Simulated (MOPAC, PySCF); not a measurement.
CH$_{3}$NO, SMILES `NC=O`, neutral singlet in the gas phase. 

Cartesian coordinates (Å):
SMILES: NC=O
```xyz
6

N      0.6802    -0.0462     0.1176
C     -0.6482     0.0479    -0.1088
O     -1.3815     0.8553     0.4058
H      1.1166     0.5938     0.7597
H      1.2391    -0.7411    -0.3419
H     -1.0063    -0.7096    -0.8324
```
Charge 0, multiplicity 1.

All levels are single points at this geometry (PBE0-D3(BJ)/def2-TZVP); Pople sets use spherical d functions. Orbital energies aren't observables, and empty levels follow the basis.

```csv
level,HOMO (eV),LUMO (eV),gap (eV),dipole (D),"vertical IE, Delta-SCF (eV)"
PBE-D3(BJ)/def2-TZVP in PySCF,-5.94,-0.54,5.40,3.83,–
PBE0-D3(BJ)/def2-TZVP in PySCF,-7.59,0.62,8.21,3.97,–
B3LYP/3-21G in PySCF,-6.55,1.30,7.86,3.71,–
B3LYP/6-31G* in PySCF,-6.90,0.94,7.84,3.81,10.47
SVWN5/6-31G* in PySCF,-5.57,-0.17,5.40,3.78,–
HF/3-21G in PySCF,-10.95,5.88,16.83,4.07,–
HF/6-31G* in PySCF,-11.26,5.64,16.91,4.19,–
AM1 in MOPAC,-10.72,1.80,12.52,3.55,–
PM7 in MOPAC,-10.58,1.24,11.82,4.09,–
```
